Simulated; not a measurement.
Coulomb parameter of the 6d shell of the seaborgium ion Sg3+ in the model configuration [Rn] 5f14 6d1 7p2, as a second difference U = [E(n + 0.5) + E(n - 0.5) - 2 E(n)] / (0.5)^2 with all orbitals relaxed. "Bare": the charge of the atom changes with n. "Screened": the 7p shell takes up the change at fixed total charge, which measures U(6d,6d) + U(7p,7p) - 2 U(6d,7p). Calculated with a radial shooting solver on a logarithmic mesh with Libxc functionals: Dirac Kohn-Sham, PBE, spin-unpolarised, spherical densities, finite nucleus; open shells are shared between the two j in proportion to 2j + 1; Fermi nuclear charge, rms radius 5.97 fm (estimated from 0.836 A^(1/3) + 0.57 fm).

| case | configuration | E - E(n) (eV) |
|---|---|---|
| start | [Rn] 5f14 6d1 7p2 | 0.000 |
| bare +0.5 | [Rn] 5f14 6d1.5 7p2 | -15.900 |
| bare -0.5 | [Rn] 5f14 6d0.5 7p2 | 18.612 |
| screened +0.5 | [Rn] 5f14 6d1.5 7p1.5 | -5.301 |
| screened -0.5 | [Rn] 5f14 6d0.5 7p2.5 | 5.602 |

U(bare) = 10.848 eV, U(screened by 7p) = 1.200 eV.

Timing: 5 timed runs behind this took 0.24 to 0.25 s of wall time each (median 0.24 s), on one thread (processor not recorded).
